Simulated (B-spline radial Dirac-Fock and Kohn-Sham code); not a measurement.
# How the binding energies of Ds¹⁰⁺ add up

System: the Ds¹⁰⁺ ion, [Rn] 5f14 (predicted ground configuration); nuclear rms radius 6.0522 fm (A = 282).

Level of theory: Dirac-Fock energy differences between relaxed states, corrected for Breit and QED terms; a radial atomic solver. No correlation. Energies are counted from the vacuum level.

All terms are in eV, carry their sign (relaxation lowers the binding energy) and add up to the binding energy; ⟨r⟩ is the mean radius of the orbital in the initial state.

```
subshell  −ε (Koopmans)  relaxation    Breit  self-energy  vacuum polarisation  binding energy  ⟨r⟩ (bohr)
       K       183382.3     -123.83  -920.06      -746.52               252.09        181844.0       0.010
      L1        37271.1      -71.93  -127.48      -141.01                47.86         36978.6       0.042
      L2        36214.7      -79.78  -212.89       -29.18                11.16         35904.0       0.033
      L3        26423.8      -68.27   -93.15       -12.59                -1.27         26248.5       0.046
      M1        10144.1      -40.70   -27.44       -32.62                11.55         10054.9       0.110
      M2         9643.4      -42.99   -45.65        -7.64                 3.01          9550.1       0.102
      M3         7269.5      -36.75   -18.74        -3.70                -0.41          7209.9       0.125
      M4         6500.3      -41.28   -18.36         1.65                -0.46          6441.8       0.107
      M5         6087.4      -39.47   -12.26         0.70                -0.41          6036.0       0.113
      N1         3022.8      -19.33    -7.11        -9.24                 3.30          2990.4       0.237
      N2         2780.3      -19.80   -11.88        -2.00                 0.85          2747.5       0.233
      N3         2102.9      -16.52    -4.11        -0.93                -0.15          2081.2       0.274
      N4         1726.8      -17.24    -3.60         0.53                -0.15          1706.3       0.266
      N5         1614.6      -16.39    -2.02         0.28                -0.14          1596.3       0.277
      N6         1121.4      -17.99    -0.68         0.54                -0.12          1103.2       0.257
      N7         1089.1      -17.54     0.04         0.43                -0.11          1071.9       0.262
      O1          895.5       -7.33    -1.88        -2.64                 0.95           884.6       0.473
      O2          786.9       -7.12    -3.08        -0.51                 0.23           776.4       0.483
      O3          597.9       -5.29    -0.87        -0.21                -0.05           591.5       0.564
      O4          437.7       -4.75    -0.63         0.17                -0.05           432.5       0.601
      O5          410.0       -4.32    -0.25         0.11                -0.04           405.5       0.626
      O6          219.4       -3.23     0.08         0.13                -0.03           216.3       0.728
      O7          213.7       -3.04     0.21         0.11                -0.03           211.0       0.744
      P1          279.5       -1.18    -0.45        -0.67                 0.24           277.5       0.964
      P2          237.1       -1.10    -0.70        -0.12                 0.05           235.3       1.017
      P3          192.7       -0.61    -0.17        -0.03                -0.02           191.9       1.197
```

For the deepest level, K (1s), the Breit terms make up -0.506 % of the binding energy, QED -0.272 % and orbital relaxation -0.068 %.

Going to the tabulated ground configuration of the next ion removes an electron from O7 (5f7/2), computed at 211.0 eV. NIST lists 216 ± 2.4 eV as the ionisation energy of this species (theoretical), +5.03 eV from the computed value.
